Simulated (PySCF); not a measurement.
What went wrong, or what changed?

The sound run of [Th(CN)]3+ (singlet) uses PySCF 2.14.0, RKS PBE, Th Stuttgart RSC 1997 with ECP60, C def2-SVP, N def2-SVP; non-relativistic Hamiltonian with scalar-relativistic core potentials where named; density fitting; no spin-orbit coupling, grid (50, 194), threshold 1e-8 and 55 cycles at the relaxed geometry. This run, with dm0 from free metal ions and neutral atoms, differs:

```python
mol = gto.M(atom='''
Th     0.00000    -0.00000    -0.14777
C      0.00000    -0.00000     2.04234
N      0.00000    -0.00000     3.25566''',
    basis={'Th': 'Stuttgart RSC 1997', 'C': 'def2-SVP', 'N': 'def2-SVP'},
    ecp={'Th': 'Stuttgart RSC 1997'},
    charge=4, spin=0)
mf = dft.RKS(mol, xc='PBE')
mf.grids.atom_grid = (50, 194)  # f atoms: unpruned, at least (60, 302)
mf = mf.density_fit()  # fitting sets: Th AutoAux, C def2-universal-JKFIT, N def2-universal-JKFIT
mf.conv_tol = 1e-08; mf.max_cycle = 84
mf.kernel(dm0)
```

**Question.** What was changed, and how did it end?

**Answer.** The charge was changed. The program refused it. The cycle limit differs too. These settings are unsound on purpose: the numbers aren't the compound's.
```
RuntimeError: Electron number 39 and spin 0 are not consistent
Note mol.spin = 2S = Nalpha - Nbeta, not 2S+1
```

Run from Python with OMP_NUM_THREADS=2; the lines above give its settings.

Run time: one of the runs behind this, made with PySCF (3 atoms in its input), took 32 s of wall time on 2 threads of Arm Neoverse V1. The host was shared with other jobs.
